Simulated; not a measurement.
Reactions of CH3GaOS, SMILES `[OH][GaH][CH]=S`.

Isolated molecules relaxed with PBE0-D4/def2-TZVP; ΔE leaves out vibrations. CCSD(T)/CBS is the MP2 limit (def2-TZVPP, def2-QZVPP) plus CCSD(T) − MP2 in def2-TZVPP, frozen cores. This one scheme is used for every species, atoms too. Functionals use def2-TZVPP. Open shells (•) are unrestricted, without spin–orbit coupling. Spin–orbit coupling would lower the free atoms: a little for C, O, S; clearly for Ga. Elements past krypton have def2 core potentials. Bonds to Br, Ga, In, Se are less sure, by a few kJ/mol each and by 10 to 20 or more in all where they break to atoms, as the def2 sets lack core-valence functions. Scalar relativity is left out up to krypton. One conformer a species, not always the lowest.

| reaction | HF/CBS(def2) (kJ/mol) | PBE0-D4 (kJ/mol) | CCSD/CBS(def2) (kJ/mol) | ωB97X-V (kJ/mol) |
| --- | --- | --- | --- | --- |
| `[OH][GaH][CH]=S` + H₂S → `[OH][GaH][SH]` + `C=S` | -104 | -100 | -96 | -98 |
| `[OH][GaH][CH]=S` + CH₃OH → `C[O][GaH][OH]` + `C=S` | -71 | -58 | -62 | -66 |
| `[OH][GaH][CH]=S` → `[OH][Ga]1[CH2][S]1` | -32 | -70 | -55 | -59 |
| `[OH][GaH][CH]=S` + H₂Se → `[OH][GaH][SeH]` + `C=S` | -119 | -113 | -110 | -109 |
| `[OH][GaH][CH]=S` + `OC=S` → `S=COC=S` + `[OH][GaH2]` | 35 | 25 | 43 | 26 |
| `[OH][GaH][CH]=S` + `[NH2][InH2]` → `[OH][GaH][NH][InH2]` + `C=S` | -62 | -53 | -62 | -56 |
| `[OH][GaH][CH]=S` → C• + Ga• + 3 H• + O• + S• | 1519 | 2262 | 2237 | 2281 |
| `[OH][GaH][CH]=S` + `CCS` → `CCSC=S` + `[OH][GaH2]` | 6 | -22 | 2 | -10 |
| `[OH][GaH][CH]=S` + HBr → `[OH][GaH][Br]` + `C=S` | -162 | -142 | -140 | -142 |
| `[OH][GaH][CH]=S` + HCl → `[OH][GaH][Cl]` + `C=S` | -152 | -130 | -129 | -133 |

(1) Give the CCSD(T)/CBS values in the same order. (Estimate.)

Largest T1 diagnostic: 0.018, for `S=COC=S`.

## Answers

(1) The calculation gave: -95, -62, -56, -109, 40, -62, 2292, -4, -137, -126 kJ/mol.

Wall-clock times of runs on species here (2 to 11 atoms): PBE0-D4/def2-TZVPP single point (20 runs), 0.2 to 4.9 s each on 2 to 4 threads; PBE0-D4/def2-TZVP vibrational analysis (19 runs), 1.5 s to 3 min each on 2 to 4 threads, plus one NVIDIA H100 GPU for one of the runs. They ran on various AMD EPYC, Arm Neoverse and Intel Xeon processors (where recorded). Some hosts and some GPUs were shared, and the program was a development build.
